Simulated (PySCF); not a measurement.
Removal energies of Fm⁷²⁺ from EOM-IP-GCCSD

Reference: closed-shell Fm⁷²⁺, [Ar] 3d10; one electron is removed. Calculated with PySCF 2.14, two-component X2C-1e with screened spin-orbit coupling, an even-tempered Gaussian basis (17 s from 9.4 bohr⁻², ratio 2.6; 15 p from 12 bohr⁻², ratio 2.6; 10 d from 12 bohr⁻², ratio 2.6; 5 f from 13 bohr⁻², ratio 2.8); frozen [Ar]; the 94 highest virtual spinors dropped; of the others 70 kept and the rest restored at second order. No Breit or QED terms. Binding energies in eV.

```tsv
level	Koopmans	second order	EOM-CCSD
3d3/2	9492.1	9491.4	9491.4
3d5/2	9205.6	9205.2	9205.2
```

For comparison, the ionisation energy of Fm⁷²⁺ is 9200 ± 70 eV (theoretical estimate listed by NIST; NIST Atomic Spectra Database, ionization energies).

Run time: the PySCF run behind this took 2.8 s of wall time on one thread of Arm Neoverse V2. The host was shared, so the time is rough. Work shared with other runs, such as the integrals, isn't counted.
